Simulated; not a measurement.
The numbers below are computed, except where a source is named.
Polarisability of the hassium ion Hs2+, [Rn] 5f14 6d5 7s1, at imaginary frequency. Level of theory: scalar-relativistic Kohn-Sham, PBE, spin-polarised, spherical densities, finite nucleus; open shells are filled with parallel spins first (spin-orbit coupling, left out, can overturn this in heavy ions); Fermi nuclear charge, rms radius 5.97 fm (estimated from 0.836 A^(1/3) + 0.57 fm) (a radial shooting solver on a logarithmic mesh with Libxc functionals). Response by self-consistent Sternheimer equations with the Hartree and adiabatic LDA kernel, the relativistic mass of each level held fixed and spin-orbit coupling left out.

w (hartree),alpha1(iw) (bohr^3)
0.00266,17.74
0.0143,17.73
0.0360,17.65
0.0697,17.41
0.118,16.84
0.186,15.73
0.280,13.94
0.413,11.56
0.605,8.939
0.892,6.442
1.35,4.289
2.12,2.580
3.59,1.343
6.94,0.5434
17.5,0.1265

Static values: alpha1 = 17.74 bohr^3 (2.629 angstrom^3; uncoupled 30.40). C6 = 155.6, triple-dipole C9 = 1862 atomic units. One-pole (London) frequency 4 C6 / (3 alpha1^2) = 0.659 hartree, against 0.896 for minus the highest occupied eigenvalue.

The calculation behind this needed 2.4 s of wall time on one thread (processor not recorded).
